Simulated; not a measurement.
CH₃₀Si₂₁⁻, an alloyed nanocrystal cut from the lattice of silicon (1 C, side). Charge -1, multiplicity 2. Geometry PBE-D4/def2-SVP, that of the neutral singlet; atoms count from 1.

```xyz
52

C    -0.3760   -1.7449   -3.2287
Si   -3.1663    2.2174   -1.3873
Si    2.0775   -4.1759   -2.3849
Si   -1.0767   -3.7709   -0.3676
Si   -0.4195   -0.1405   -0.1147
Si    2.2838   -2.5350    1.1094
Si   -3.6766    0.1837    1.8549
Si   -3.1075    3.9854    2.0245
Si   -0.3714    1.6092    3.2385
Si    2.7883   -0.5422   -2.1528
Si    2.8787    1.2634    1.2222
Si    0.1217    3.6454   -0.0296
Si   -0.1832   -3.5137   -2.5368
Si   -2.7419    0.1741   -0.3017
Si    0.4499   -0.3021   -2.2925
Si   -2.2053    3.9761   -0.1519
Si    3.1965   -2.5866   -1.0611
Si   -0.0372   -2.1695    1.0013
Si    0.5592    1.6225    1.0809
Si    3.2923   -0.7815    2.3164
Si   -2.6991    1.9288    3.0990
Si    3.7551    1.2412   -0.9615
H     0.0134   -1.7441   -4.2710
H    -1.4645   -1.5223   -3.2960
H    -2.5763    2.1838   -2.7760
H    -4.6539    2.4382   -1.5161
H     2.7158   -4.2246   -3.7527
H     2.1448   -5.5572   -1.7815
H    -2.5713   -3.5625   -0.3531
H    -0.7918   -5.1757    0.1044
H     2.5619   -3.8581    1.7863
H    -5.1706    0.3856    1.7853
H    -3.4097   -1.1403    2.5271
H    -4.5938    4.2365    1.9509
H    -2.4829    5.1020    2.8251
H    -0.0588    0.2866    3.8940
H     0.2494    2.7042    4.0715
H     3.3807   -0.6195   -3.5434
H     3.4892    2.4006    2.0100
H     0.7092    3.5784   -1.4177
H     0.7773    4.7888    0.7053
H    -0.8960   -4.4725   -3.4630
H    -3.3223   -0.9605   -1.1170
H     0.1328    0.9928   -3.0054
H    -2.5106    5.2946   -0.8258
H     4.6799   -2.8589   -0.9659
H    -0.6197   -2.1239    2.3942
H     2.7346   -0.7207    3.7173
H     4.7804   -1.0165    2.4127
H    -3.3019    1.9650    4.4851
H     3.4595    2.5578   -1.6368
H     5.2528    1.0582   -0.9240
```

Single mean-field runs in def2-SVP are fitted with def2-universal-jkfit. The highest occupied level of the charge -1 doublet lies above zero (up to 0.41 eV). By energy differences its removal costs 0.60 eV (vertical, to the charge 0 singlet, at PBE0-D4/def2-SVP); self-interaction error and the lack of diffuse functions both raise the level.

Problem. Estimate the Mulliken populations of the heavy atoms from the PBE0/def2-SVP orbitals of the program.

Solution. 
| atom | charge (e) | spin (α − β) |
| --- | --- | --- |
| C1 | -0.46 | -0.02 |
| Si2 | 0.13 | -0.02 |
| Si3 | 0.11 | -0.01 |
| Si4 | 0.11 | -0.01 |
| Si5 | -0.18 | 0.00 |
| Si6 | -0.02 | 0.01 |
| Si7 | 0.13 | -0.01 |
| Si8 | 0.11 | -0.01 |
| Si9 | 0.16 | -0.01 |
| Si10 | -0.06 | 0.02 |
| Si11 | -0.08 | 0.13 |
| Si12 | 0.16 | 0.00 |
| Si13 | 0.10 | 0.05 |
| Si14 | -0.10 | 0.15 |
| Si15 | 0.22 | 0.08 |
| Si16 | -0.12 | 0.06 |
| Si17 | -0.07 | 0.04 |
| Si18 | -0.03 | 0.07 |
| Si19 | -0.24 | 0.09 |
| Si20 | 0.12 | 0.02 |
| Si21 | -0.11 | 0.06 |
| Si22 | 0.12 | 0.00 |
Mulliken values and Mayer orders depend strongly on the basis.

Problem. Where does the spin sit?

Solution. Summed by element: C -0.02, Si 0.69, H 0.32, of 1 unpaired in all. Largest on single atoms: Si14 0.15, Si11 0.13, Si19 0.09.

Problem. And the Mayer bond orders between bonded heavy atoms (over 0.3)?

Solution. C1–Si13 0.95 (1.91 Å); C1–Si15 0.95 (1.91 Å); Si2–Si14 0.94 (2.35 Å); Si2–Si16 0.94 (2.35 Å); Si3–Si13 0.95 (2.36 Å); Si3–Si17 0.95 (2.35 Å); Si4–Si13 0.95 (2.36 Å); Si4–Si18 0.94 (2.35 Å); Si5–Si14 0.84 (2.35 Å); Si5–Si15 0.92 (2.35 Å); Si5–Si18 0.93 (2.35 Å); Si5–Si19 0.93 (2.34 Å); Si6–Si17 0.93 (2.36 Å); Si6–Si18 0.94 (2.35 Å); Si6–Si20 0.94 (2.36 Å); Si7–Si14 0.94 (2.35 Å); Si7–Si21 0.94 (2.36 Å); Si8–Si16 0.94 (2.36 Å); Si8–Si21 0.94 (2.36 Å); Si9–Si19 0.94 (2.35 Å); Si9–Si21 0.95 (2.35 Å); Si10–Si15 0.95 (2.35 Å); Si10–Si17 0.93 (2.35 Å); Si10–Si22 0.95 (2.35 Å); Si11–Si19 0.80 (2.35 Å); Si11–Si20 0.94 (2.36 Å); Si11–Si22 0.94 (2.35 Å); Si12–Si16 0.95 (2.35 Å); Si12–Si19 0.94 (2.35 Å).
